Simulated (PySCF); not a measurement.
Correlation energy of Th(72+) (thorium, charge +72)

Starting occupation: [Ar]. Computed with PySCF 2.14 in an even-tempered Gaussian basis (17 s from 9.4 bohr⁻², ratio 2.6; 15 p from 12 bohr⁻², ratio 2.6; 5 d from 13 bohr⁻², ratio 2.8; 3 f from 190 bohr⁻², ratio 2.8), with X2C-1e with screened-nucleus spin-orbit coupling, Gaussian nucleus. Frozen: [Ne]; 8 electrons correlated; the 64 highest virtual spinors left out.

MP2 pair energies summed by pair of shells (mhartree):

| pair | energy | share (%) |
| --- | --- | --- |
| 3p3/2-3p3/2 | -209.89 | 45.2 |
| 3p1/2-3p3/2 | -158.09 | 34.0 |
| 3p1/2-3p1/2 | -38.96 | 8.4 |
| 3p3/2-3s1/2 | -26.56 | 5.7 |
| 3p1/2-3s1/2 | -15.73 | 3.4 |
| 3s1/2-3s1/2 | -15.05 | 3.2 |

Total MP2 correlation energy: -464.28 mhartree.

The virtual space was cut to 54 spinors, which keep -448.21 of the -464.28 mhartree of MP2 correlation.

| level | correlation energy (mhartree) |
| --- | --- |
| CCSD | -482.50 |
| (T) | -0.95 |
| CCSD(T) | -483.45 |

Diagnostics: T1 = 0.00010, largest double amplitude 0.028.

Q: Is a single reference adequate?

A: Yes: T1 lies below 0.03 and no double amplitude reaches 0.07.

The coupled-cluster values are those of the cut space; adding the MP2 remainder, -16.07 mhartree, estimates the full space.

At this charge the one-electron X2C treatment keeps the bare 1/r₁₂, with no two-electron picture change or Breit term. The effect here is smaller than on the frozen 1s shell.
